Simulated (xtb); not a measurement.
xtb input (GFN2-xTB):

```bash
xtb mol.xyz --gfn 2 --ohess tight --chrg 1 --uhf 0
```
mol.xyz:
```
4

Sn     0.03459095     0.02374679     0.34654968
F      1.82142936    -1.10283868    -0.10397542
F     -0.00480944     2.15725549    -0.11110979
F     -1.84766140    -1.00147634    -0.07794950
```

Output:

```
           -------------------------------------------------
          |                Calculation Setup                |
           -------------------------------------------------

           -------------------------------------------------
          |                 G F N 2 - x T B                 |
           -------------------------------------------------

        Reference                      10.1021/acs.jctc.8b01176
      * Hamiltonian:
        H0-scaling (s, p, d)           1.850000    2.230000    2.230000
        zeta-weighting                 0.500000
      * Dispersion:
        s8                             2.700000
        a1                             0.520000
        a2                             5.000000
        s9                             5.000000
      * Repulsion:
        kExp                           1.500000    1.000000
        rExp                           1.000000
      * Coulomb:
        alpha                          2.000000
        third order                    shell-resolved
        anisotropic                    true
        a3                             3.000000
        a5                             4.000000
        cn-shift                       1.200000
        cn-exp                         4.000000
        max-rad                        5.000000

          ...................................................
          :                      SETUP                      :
          :.................................................:
          :  # basis functions                  22          :
          :  # atomic orbitals                  21          :
          :  # shells                            9          :
          :  # electrons                        24          :
          :  max. iterations                   250          :
          :  Hamiltonian                  GFN2-xTB          :
          :  restarted?                      false          :
          :  GBSA solvation                  false          :
          :  PC potential                    false          :
          :  electronic temp.          300.0000000     K    :
          :  accuracy                    1.0000000          :
          :  -> integral cutoff          0.2500000E+02      :
          :  -> integral neglect         0.1000000E-07      :
          :  -> SCF convergence          0.1000000E-05 Eh   :
          :  -> wf. convergence          0.1000000E-03 e    :
          :  Broyden damping             0.4000000          :
          :  net charge                          1          :
          :  unpaired electrons                  0          :
          ...................................................

 iter      E             dE          RMSdq      gap      omega  full diag
   1      1.3131660  0.131317E+01  0.470E+01    0.10       0.0  T
   2    -10.5546207 -0.118678E+02  0.402E+01   36.66       1.0  T
   3    -11.4479046 -0.893284E+00  0.226E+01   11.83       1.0  T
   4    -14.6297970 -0.318189E+01  0.116E+01    1.96       1.0  T
   5    -11.7539403  0.287586E+01  0.210E+01    8.76       1.0  T
   6    -14.8317680 -0.307783E+01  0.191E+01    1.37       1.0  T
[...]
     4   9 F    1.523 --     1 Sn   0.815     3 F    0.354     2 F    0.354
 ---------------------------------------------------------------------------

Topologies differ in total number of bonds
Writing topology from bond orders to xtbtopo.mol

molecular dipole:
                 x           y           z       tot (Debye)
 q only:        0.010       0.038       0.023
   full:        0.018       0.039       0.021       0.121
molecular quadrupole (traceless):
                xx          xy          yy          xz          yz          zz
 q only:        0.629      -0.017       0.640      -0.015      -0.009      -1.269
  q+dip:        0.217      -0.011       0.226      -0.005      -0.002      -0.444
   full:       -1.921       0.027      -1.931       0.049       0.034       3.852

           -------------------------------------------------
          |                Geometry Summary                 |
           -------------------------------------------------

      molecular mass/u    :      175.7053221
   center of mass at/Å    :        0.0033956       0.0195683       0.0125588
  moments of inertia/u·Å² :        0.1181199E+03   0.1195882E+03   0.2377078E+03
rotational constants/cm⁻¹ :        0.1427163E+00   0.1409640E+00   0.7091745E-01

           -------------------------------------------------
          |               Frequency Printout                |
           -------------------------------------------------
 projected vibrational frequencies (cm⁻¹)
eigval :       -0.00     0.00     0.00     0.00     0.00     0.00
eigval :       46.27    46.34    75.98   217.93   374.36   374.83
 reduced masses (amu)
   1: 82.20   2: 74.80   3: 43.35   4: 55.72   5: 25.21   6: 34.82   7: 30.83   8: 30.99
   9: 51.34  10: 19.00  11: 39.48  12: 39.39
 IR intensities (km·mol⁻¹)
   1:  5.16   2:  4.62   3:  2.02   4:  2.99   5:  0.50   6:  1.29   7:  9.55   8: 10.22
   9: 15.56  10:  0.00  11:  7.44  12:  7.11
 Raman intensities (Ä⁴*amu⁻¹)
   1:  0.00   2:  0.00   3:  0.00   4:  0.00   5:  0.00   6:  0.00   7:  0.00   8:  0.00
   9:  0.00  10:  0.00  11:  0.00  12:  0.00
 output can be read by thermo (or use thermo option).
 writing <g98.out> molden fake output.
 recommended (thermochemical) frequency scaling factor: 1.0
           -------------------------------------------------
          |             Thermodynamic Functions             |
           -------------------------------------------------

d3h symmetry found (for desy threshold:  0.10E+00) used in thermo

          ...................................................
          :                      SETUP                      :
          :.................................................:
          :  # frequencies                           6      :
          :  # imaginary freq.                       0      :
          :  linear?                             false      :
          :  only rotor calc.                    false      :
          :  symmetry                              d3h      :
          :  rotational number                       6      :
          :  scaling factor                  1.0000000      :
          :  rotor cutoff                   50.0000000 cm⁻¹ :
          :  imag. cutoff                  -20.0000000 cm⁻¹ :
          :.................................................:

    mode    ω/cm⁻¹     T·S(HO)/kcal·mol⁻¹    T·S(FR)/kcal·mol⁻¹   T·S(vib)
   ------------------------------------------------------------------------
Note: The following floating-point exceptions are signalling: IEEE_UNDERFLOW_FLAG IEEE_DENORMAL
normal termination of xtb
       1     46.27    -1.48205 ( 42.30%)    -1.07885 ( 57.70%)    -1.24942
       2     46.34    -1.48109 ( 42.46%)    -1.07837 ( 57.54%)    -1.24938
       3     75.98    -1.19022 ( 84.21%)    -0.93216 ( 15.79%)    -1.14948
       4    217.93    -0.58922 ( 99.72%)    -0.62030 (  0.28%)    -0.58930
   ------------------------------------------------------------------------

   temp. (K)  partition function   enthalpy   heat capacity  entropy
                                   cal/mol     cal/K/mol   cal/K/mol   J/K/mol
 298.15  VIB   179.                 2302.933      9.494     16.336
         ROT  0.233E+05              888.752      2.981     22.968
         INT  0.417E+07             3191.685     12.475     39.303
         TR   0.225E+28             1481.254      4.968     41.379
         TOT                        4672.9389    17.4430    80.6826   337.5760

       T/K    H(0)-H(T)+PV         H(T)/Eh          T*S/Eh         G(T)/Eh
   ------------------------------------------------------------------------
    298.15    0.744680E-02    0.100341E-01    0.383349E-01   -0.283008E-01
   ------------------------------------------------------------------------

         :::::::::::::::::::::::::::::::::::::::::::::::::::::
         ::                  THERMODYNAMIC                  ::
         :::::::::::::::::::::::::::::::::::::::::::::::::::::
         :: total free energy         -15.800056791394 Eh   ::
         ::.................................................::
         :: total energy              -15.771756030071 Eh   ::
         :: zero point energy           0.002587343496 Eh   ::
         :: G(RRHO) w/o ZPVE           -0.030888104819 Eh   ::
         :: G(RRHO) contrib.           -0.028300761323 Eh   ::
         :::::::::::::::::::::::::::::::::::::::::::::::::::::

optimized geometry written to: xtbopt.xyz

           -------------------------------------------------
          | TOTAL ENERGY              -15.771756030071 Eh   |
          | TOTAL ENTHALPY            -15.761721884409 Eh   |
          | TOTAL FREE ENERGY         -15.800056791394 Eh   |
          | GRADIENT NORM               0.000118024611 Eh/α |
          | HOMO-LUMO GAP               1.485539340812 eV   |
           -------------------------------------------------

------------------------------------------------------------------------
------------------------------------------------------------------------
 total:
 SCF:
 ANC optimizer:
 analytical hessian:
```
